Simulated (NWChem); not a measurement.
```tsv
	SMILES	formula	geometry optimised at
A	Cl[C]Cl	CCl2, singlet	PBE0-D3(BJ)/def2-TZVP
B	[Cl][Cs]	CsCl	PBE0/def2-SVP
C	[I][In]([I])[I]	InI3	PBE0/def2-SVP
D	[InH]	InH, singlet	PBE0/def2-SVP
```

Problem. Rank by dipole moment, lowest first, as NWChem gives it at B3LYP/def2-SVP; def2 core potentials past Kr.

Solution. C (0.00 D), D (0.73 D), A (1.49 D), B (9.73 D)
